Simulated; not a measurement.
Fr III, configuration [Hg] 6p5 (the NIST ground configuration).

Calculated with a radial shooting solver on a logarithmic mesh with Libxc functionals: Dirac Kohn-Sham, PBE, spin-unpolarised, spherical densities, finite nucleus; open shells are shared between the two j in proportion to 2j + 1; Fermi nuclear charge, rms radius 5.6951 fm.

Energy parts (eV):
part                       energy
total                  -661710.71
kinetic                 787746.79
electron-nucleus      -1687215.18
Hartree                 249523.04
exchange-correlation    -11765.36

Orbitals (lengths in bohr, moments of r in powers of bohr; <r^-3> diverges for s and p1/2; r(90%) holds 90 % of the orbital's charge):
| orbital | occ. | eigenvalue (eV) | <r^2> | <r^-3> | <r^4> | r(90%) | small-component weight |
|---|---|---|---|---|---|---|---|
| 1s1/2 | 2 | -101117.1 | 0.0003058 | - | 2.628e-07 | 0.0273 | 1.12e-01 |
| 2s1/2 | 2 | -18494.44 | 0.004546 | - | 0.00003665 | 0.0969 | 2.61e-02 |
| 2p1/2 | 2 | -17813.03 | 0.003165 | - | 0.00002126 | 0.0843 | 2.62e-02 |
| 2p3/2 | 4 | -14904.28 | 0.004337 | 28870 | 0.00003694 | 0.0970 | 2.26e-02 |
| 3s1/2 | 2 | -4573.444 | 0.02940 | - | 0.001311 | 0.236 | 8.87e-03 |
| 3p1/2 | 2 | -4261.543 | 0.02654 | - | 0.001122 | 0.227 | 8.83e-03 |
| 3p3/2 | 4 | -3601.544 | 0.03276 | 6991 | 0.001681 | 0.251 | 7.78e-03 |
| 3d3/2 | 4 | -3093.055 | 0.02477 | 1236 | 0.001082 | 0.226 | 7.67e-03 |
| 3d5/2 | 6 | -2955.500 | 0.02644 | 980.7 | 0.001217 | 0.233 | 7.40e-03 |
| 4s1/2 | 2 | -1118.458 | 0.1385 | - | 0.02757 | 0.502 | 3.14e-03 |
| 4p1/2 | 2 | -979.9374 | 0.1392 | - | 0.02851 | 0.507 | 3.04e-03 |
| 4p3/2 | 4 | -812.9812 | 0.1684 | 1782 | 0.04155 | 0.557 | 2.64e-03 |
| 4d3/2 | 4 | -588.3122 | 0.1710 | 291.0 | 0.04555 | 0.572 | 2.43e-03 |
| 4d5/2 | 6 | -557.2422 | 0.1806 | 225.1 | 0.05073 | 0.587 | 2.33e-03 |
| 4f5/2 | 6 | -263.5693 | 0.1839 | 52.91 | 0.06262 | 0.618 | 1.98e-03 |
| 4f7/2 | 8 | -255.9495 | 0.1891 | 49.85 | 0.06615 | 0.626 | 1.94e-03 |
| 5s1/2 | 2 | -236.7161 | 0.6306 | - | 0.5628 | 1.06 | 9.32e-04 |
| 5p1/2 | 2 | -185.7908 | 0.7001 | - | 0.7086 | 1.13 | 8.42e-04 |
| 5p3/2 | 4 | -150.0183 | 0.8537 | 378.9 | 1.057 | 1.25 | 7.10e-04 |
| 5d3/2 | 4 | -76.3383 | 1.175 | 47.58 | 2.156 | 1.49 | 5.25e-04 |
| 5d5/2 | 6 | -71.3587 | 1.252 | 36.20 | 2.453 | 1.54 | 4.96e-04 |
| 6s1/2 | 2 | -43.6125 | 3.380 | - | 16.54 | 2.48 | 1.99e-04 |
| 6p1/2 | 1.66667 | -30.4930 | 4.416 | - | 29.08 | 2.86 | 1.51e-04 |
| 6p3/2 | 3.33333 | -25.4438 | 5.536 | 52.12 | 45.67 | 3.21 | 1.21e-04 |

The highest occupied level is 6p3/2 at -25.444 eV. Summed over all electrons, <r^2> = 57.00 bohr^2, which gives a Langevin (diamagnetic) susceptibility term of -45.1 x 10^-6 cm^3/mol. For comparison, the ionisation energy in NIST's Atomic Spectra Database is 34 eV (semi-empirical). In exact Kohn-Sham theory the highest level is minus the ionisation energy, but local and semilocal functionals leave it too shallow, through self-interaction and a potential that decays too fast; potentials with the right tail come closer. The density falls to 0.001 e/bohr^3 at r = 3.98 bohr. The electron density at the nucleus is 4.087e+06 e/bohr^3.

Beside tabulated values, note that spin-unpolarised runs miss the spin-polarisation part of the exchange energy of open shells.

Run time: the run behind this took 0.16 s on one thread (processor not recorded).
